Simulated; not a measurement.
Relaxation of a periodic cell of 32 atoms, H4W9CS18 (surface 2H-WS2 monolayer, adsorbate CH4), to a largest force component of 0.03 eV/Å in at most 60 steps.

Theory: DFT PBE, scalar-relativistic, plane waves, PAW. Settings: cutoff 420 eV, k mesh 2x2x1, fermi-dirac smearing 0.05 eV, no spin polarisation.

```xyz
32
Lattice="9.5400 0.0000 0.0000 -4.7700 8.2619 0.0000 0.0000 0.0000 16.1500" Properties=species:S:1:pos:R:3
W 0.000 0.000 2.575
S 1.590 0.918 4.150
S 1.590 0.918 1.000
W -1.590 2.754 2.575
S 0.000 3.672 4.150
S 0.000 3.672 1.000
W -3.180 5.508 2.575
S -1.590 6.426 4.150
S -1.590 6.426 1.000
W 3.180 0.000 2.575
S 4.770 0.918 4.150
S 4.770 0.918 1.000
W 1.590 2.754 2.575
S 3.180 3.672 4.150
S 3.180 3.672 1.000
W 0.000 5.508 2.575
S 1.590 6.426 4.150
S 1.590 6.426 1.000
W 6.360 0.000 2.575
S 7.950 0.918 4.150
S 7.950 0.918 1.000
W 4.770 2.754 2.575
S 6.360 3.672 4.150
S 6.360 3.672 1.000
W 3.180 5.508 2.575
S 4.770 6.426 4.150
S 4.770 6.426 1.000
C -0.059 0.941 6.360
H -0.599 0.063 6.000
H 0.971 0.917 6.000
H -0.545 1.850 6.000
H -0.059 0.941 7.450
```

**Question.** Where does it end, and by what steps?

**Answer.** The run converged. The force dipped under the threshold on the way, but the program's further checks kept it going. Limits of this set-up: slab without dipole correction, no dispersion correction for a molecule that may bind weakly. After 12 steps the energy has fallen by 1.310 eV; H30 moved furthest, 1.66 Å.

```
step  energy less start (eV)  largest force component (eV/Å)  accepted
   0                  0.0000                           1.732       yes
   1                 -0.6322                           0.479       yes
   2                 -0.9369                           0.307       yes
   3                 -1.1181                           0.180       yes
   4                 -1.2151                           0.092       yes
   5                 -1.2678                           0.048       yes
   6                 -1.2933                           0.026       yes
   7                 -1.3045                           0.046       yes
   8                 -1.3063                           0.330       yes
   9                 -1.3095                           0.086       yes
  10                 -1.3101                           0.020       yes
  11                 -1.3103                           0.016       yes
  12                 -1.3103                           0.003       yes
```

```xyz
32
Lattice="9.5400 0.0000 0.0000 -4.7700 8.2619 0.0000 0.0000 0.0000 16.1500" Properties=species:S:1:pos:R:3
W -0.015 -0.012 2.293
S 1.575 0.905 3.867
S 1.575 0.906 0.719
W -1.605 2.741 2.293
S -0.015 3.659 3.867
S -0.015 3.659 0.719
W -3.195 5.496 2.293
S -1.605 6.414 3.867
S -1.605 6.413 0.719
W 3.165 -0.012 2.293
S 4.755 0.906 3.867
S 4.755 0.906 0.719
W 1.575 2.741 2.293
S 3.165 3.660 3.867
S 3.165 3.660 0.719
W -0.015 5.495 2.293
S 1.575 6.414 3.867
S 1.575 6.413 0.719
W 6.345 -0.012 2.293
S 7.935 0.905 3.867
S 7.935 0.906 0.719
W 4.755 2.742 2.293
S 6.345 3.660 3.867
S 6.345 3.660 0.719
W 3.165 5.496 2.293
S 4.755 6.414 3.867
S 4.755 6.414 0.719
C 0.023 1.009 7.884
H -0.426 0.116 7.437
H 1.093 1.034 7.652
H -0.460 1.904 7.477
H -0.115 0.982 8.971
```

Whether the end is a true minimum wasn't checked by a vibrational analysis.

The run took 110 s on 4 threads of Intel(R) Xeon(R) Platinum 8375C CPU @ 2.90GHz (Ice Lake) (shared host), peak memory 3.7 GiB.
